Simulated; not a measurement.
`SC[SiH2][SbH2]` + `C=NCO` → `C=NC[O][SbH2]` + `[SiH3]CS`  (cleavage of the Sb–Si bond)

Calculated with an electronic-structure code (gas phase, PBE0-D4/def2-TZVP geometries, no zero-point term in ΔE). CCSD(T)/CBS is the MP2 limit (def2-TZVPP, def2-QZVPP) plus CCSD(T) − MP2 in def2-TZVPP, frozen cores. Functionals use def2-TZVPP. B3LYP here is the variant with VWN-RPA as its local correlation; programs differ in this. Elements past krypton have def2 core potentials. For Sb outer-core shells are correlated without core-valence functions, which leaves a few kJ/mol of doubt a bond. One conformer a species, not always the lowest.

```tsv
level	ΔE (kJ/mol)	difference from CCSD(T)/CBS
B3LYP-D4	31.5	-5.6
ωB97X-V	32.3	-4.8
ωB97M-V	35.9	-1.2
B2PLYP	33.5	-3.6
PBE	45.1	8.0
r2SCAN	37.7	0.6
HF/def2-TZVPP	34.4	-2.7
MP2/def2-TZVPP	39.8	2.7
SCS-MP2/def2-TZVPP	31.9	-5.2
CCSD/def2-TZVPP	38.2	1.1
CCSD(T)/def2-TZVPP	37.2	0.1
MP2/def2-QZVPP	38.5	1.4
SCS-MP2/def2-QZVPP	31.1	-6.0
HF/CBS(def2)	30.4	-6.7
MP2/CBS(def2)	39.7	2.6
CCSD/CBS(def2)	38.2	1.1
CCSD(T)/CBS	37.1	0
```

Largest T1 diagnostic among the species: 0.014.

From PBE to PBE0 (25 % exact exchange), in def2-TZVPP and without D4, ΔE moves by +5.2 kJ/mol.

CCSD(T)/CBS has its own doubt, a few kJ/mol and more with outer-core shells, so smaller differences from it don't rank the levels.

Wall times of runs on species here (9 to 11 atoms): PBE0-D4/def2-TZVPP single point (4 runs), 2.6 to 4.1 s each; CCSD(T)/def2-TZVPP single point (4 runs), 47 s to 4.2 min each. They ran on 2 to 4 threads of Arm Neoverse V1 or Arm Neoverse V2. The hosts were shared, and the program was a development build.
